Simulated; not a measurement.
Input:

Input:
```yaml
crystal:
  periodic: [false, false, false]
  atoms:
    - {symbol: F, position_ang: [-1.21299123, -0.50470806, 0.01613613]}
    - {symbol: S, position_ang: [-0.00574452, 0.55322190, 0.00745691]}
    - {symbol: F, position_ang: [1.22320370, -0.47879753, -0.02939285]}
basis:
  gaussian:
    orbitals: def2-TZVP
hamiltonian:
  xc: {name: PBE}
relax: {f_tol: 0.003, max_steps: 100}
```

Q: What final total energy does it print?

A: -597.58171 Eh (PBE/def2-TZVP). The basis has 99 functions.
